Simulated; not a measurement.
**Molecular dynamics of Al$_{30}$HC**

The input (input.yaml):

```yaml
crystal:
  lattice:
    - [5.727565, 0.0, 0.0]
    - [0.0, 8.591347, 0.0]
    - [0.0, 0.0, 20.1]
  atoms:
    - { symbol: Al, position: [0.0, 0.0, 0.0497512] }
    - { symbol: Al, position: [0.5, 0.0, 0.0497512] }
    - { symbol: Al, position: [0.0, 0.3333333, 0.0497512] }
    - { symbol: Al, position: [0.5, 0.3333333, 0.0497512] }
    - { symbol: Al, position: [0.0, 0.6666667, 0.0497512] }
    - { symbol: Al, position: [0.5, 0.6666667, 0.0497512] }
    - { symbol: Al, position: [0.25119008, 0.16995426, 0.15358316] }
    - { symbol: Al, position: [0.75059204, 0.16302185, 0.1493965] }
    - { symbol: Al, position: [0.25115599, 0.49662817, 0.15356146] }
    - { symbol: Al, position: [0.75069215, 0.50359152, 0.14938174] }
    - { symbol: Al, position: [0.25128097, 0.83337169, 0.15049827] }
    - { symbol: Al, position: [0.75026356, 0.8333608, 0.15024164] }
    - { symbol: Al, position: [-0.00313217, 0.00067718, 0.25125186] }
    - { symbol: Al, position: [0.50660027, 0.00054074, 0.25149013] }
    - { symbol: Al, position: [-0.00184212, 0.33322766, 0.25416771] }
    - { symbol: Al, position: [0.50663599, 0.33332333, 0.25417656] }
    - { symbol: Al, position: [-0.00319804, 0.66577268, 0.25129635] }
    - { symbol: Al, position: [0.50683705, 0.66603337, 0.25147586] }
    - { symbol: Al, position: [0.25329637, 0.16891813, 0.35061758] }
    - { symbol: Al, position: [0.75329103, 0.15879691, 0.35650694] }
    - { symbol: Al, position: [0.25315742, 0.49735225, 0.35048419] }
    - { symbol: Al, position: [0.7531122, 0.50737893, 0.35651268] }
    - { symbol: Al, position: [0.25205499, 0.83326552, 0.35738323] }
    - { symbol: Al, position: [0.75257255, 0.833107, 0.35160365] }
    - { symbol: Al, position: [0.00444329, -0.00138142, 0.45820311] }
    - { symbol: Al, position: [0.50195463, -0.00199488, 0.4581237] }
    - { symbol: Al, position: [-0.00920269, 0.33318542, 0.46033957] }
    - { symbol: Al, position: [0.51803967, 0.33243556, 0.46024447] }
    - { symbol: Al, position: [0.00328492, 0.66799174, 0.45829854] }
    - { symbol: Al, position: [0.50119358, 0.6677258, 0.45828591] }
    - { symbol: C, position: [-0.24777969, 0.83345998, 0.4929229] }
    - { symbol: H, position: [-0.24876532, 0.83321116, 0.54828271] }
basis:
  ecutwfc: 420.0
kpoints:
  mp_grid: { grid: [2, 1, 1] }
hamiltonian:
  xc: pbe
scf:
  occupations: { method: fermi_dirac, width: 0.05 }
  lower_state_search: "off"
  max_iter: 72
md:
  timestep: 0.75
  n_steps: 80
  ensemble: nvt_langevin
  temperature: 500.0
  initial_velocities: maxwell_boltzmann
  seed: 978907
  friction: 1.0
  constraints: [{ sites: [0, 1, 2, 3, 4, 5] }]
```

Run as:

```bash
$ dft run input.yaml --threads 1 --pin off --max-ram 3072MiB --backend cpu --events-out ev --progress --plain --runs-dir out
```

It starts from a relaxed structure.

Output, in part (step lines):

```
md step     0: t =     0.00 fs  T =   500.0 K  F+E_penalty+E_count = -16384.32511235 eV  E_kin = 1.680380 eV  (10 SCF iters)
md step     1: t =     0.75 fs  T =   360.8 K  F+E_penalty+E_count = -16384.32456423 eV  E_kin = 1.212689 eV  (7 SCF iters)
md step     2: t =     1.50 fs  T =   624.7 K  F+E_penalty+E_count = -16384.32136228 eV  E_kin = 2.099450 eV  (7 SCF iters)
md step     3: t =     2.25 fs  T =   716.1 K  F+E_penalty+E_count = -16384.30677401 eV  E_kin = 2.406476 eV  (7 SCF iters)
md step     4: t =     3.00 fs  T =   557.0 K  F+E_penalty+E_count = -16384.27942512 eV  E_kin = 1.872017 eV  (7 SCF iters)
md step     5: t =     3.75 fs  T =   451.8 K  F+E_penalty+E_count = -16384.27289280 eV  E_kin = 1.518500 eV  (7 SCF iters)
md step     6: t =     4.50 fs  T =   436.5 K  F+E_penalty+E_count = -16384.27830201 eV  E_kin = 1.467125 eV  (7 SCF iters)
md step     7: t =     5.25 fs  T =   487.9 K  F+E_penalty+E_count = -16384.27971504 eV  E_kin = 1.639879 eV  (6 SCF iters)
[... lines left out ...]
md step    77: t =    57.75 fs  T =   421.6 K  F+E_penalty+E_count = -16383.93646368 eV  E_kin = 1.417013 eV  (6 SCF iters)
md step    80: t =    60.00 fs  T =   486.7 K  F+E_penalty+E_count = -16383.93468074 eV  E_kin = 1.635591 eV  (7 SCF iters)
```

The steps, from the saved trajectory:

| time (fs) | T (K) | potential energy less start (eV) |
| --- | --- | --- |
| 0.0 | 500 | 0.000 |
| 1.5 | 625 | 0.004 |
| 3.0 | 557 | 0.046 |
| 4.5 | 437 | 0.047 |
| 6.0 | 492 | 0.056 |
| 7.5 | 522 | 0.075 |
| 9.0 | 603 | 0.071 |
| 10.5 | 536 | 0.068 |
| 12.0 | 416 | 0.064 |
| 13.5 | 451 | 0.072 |
| 15.0 | 433 | 0.086 |
| 16.5 | 476 | 0.101 |
| 18.0 | 556 | 0.116 |
| 19.5 | 410 | 0.124 |
| 21.0 | 412 | 0.118 |
| 22.5 | 475 | 0.138 |
| 24.0 | 554 | 0.129 |
| 25.5 | 446 | 0.150 |
| 27.0 | 599 | 0.171 |
| 28.5 | 567 | 0.170 |
| 30.0 | 451 | 0.174 |
| 31.5 | 460 | 0.210 |
| 33.0 | 467 | 0.224 |
| 34.5 | 521 | 0.194 |
| 36.0 | 374 | 0.202 |
| 37.5 | 604 | 0.316 |
| 39.0 | 706 | 0.320 |
| 40.5 | 545 | 0.316 |
| 42.0 | 540 | 0.274 |
| 43.5 | 437 | 0.283 |
| 45.0 | 518 | 0.329 |
| 46.5 | 440 | 0.321 |
| 48.0 | 431 | 0.312 |
| 49.5 | 432 | 0.330 |
| 51.0 | 499 | 0.313 |
| 52.5 | 429 | 0.299 |
| 54.0 | 507 | 0.318 |
| 55.5 | 453 | 0.333 |
| 57.0 | 606 | 0.371 |
| 58.5 | 344 | 0.403 |
| 60.0 | 487 | 0.390 |

The run went to its last step. A run of 0.06 ps of so small a system gives no equilibrium averages. The friction is so strong that the motion is overdamped, so the time scale means little. Limits of this set-up: coarse k mesh, slab without dipole correction, odd electron count without spin.

Mean squared displacements from the first frame to the last: Al 0.00 Å², C 0.02 Å², H 0.01 Å².

Last frame:

```xyz
32
Lattice="5.7276 0.0000 0.0000 0.0000 8.5913 0.0000 0.0000 0.0000 20.1000" Properties=species:S:1:pos:R:3
Al 0.000 0.000 1.000
Al 2.864 0.000 1.000
Al 0.000 2.864 1.000
Al 2.864 2.864 1.000
Al 0.000 5.728 1.000
Al 2.864 5.728 1.000
Al 1.476 1.490 3.066
Al 4.190 1.384 2.961
Al 1.420 4.269 3.111
Al 4.271 4.274 2.913
Al 1.407 7.226 3.030
Al 4.288 7.139 3.050
Al -0.009 0.009 5.069
Al 2.894 0.016 4.950
Al 0.010 2.800 5.204
Al 2.924 2.902 5.166
Al 0.021 5.754 5.076
Al 2.893 5.746 5.076
Al 1.388 1.462 7.038
Al 4.275 1.400 7.184
Al 1.430 4.316 7.025
Al 4.319 4.379 7.222
Al 1.458 7.183 7.128
Al 4.302 7.197 7.032
Al 0.047 -0.026 9.224
Al 2.802 -0.068 9.173
Al -0.011 2.853 9.244
Al 3.055 2.891 9.286
Al -0.012 5.760 9.172
Al 2.843 5.743 9.202
C -1.327 7.248 9.944
H -1.463 7.244 10.982
```

Run time: 12 min on 1 thread of Arm Neoverse V2 (shared host), peak memory 0.99 GiB.
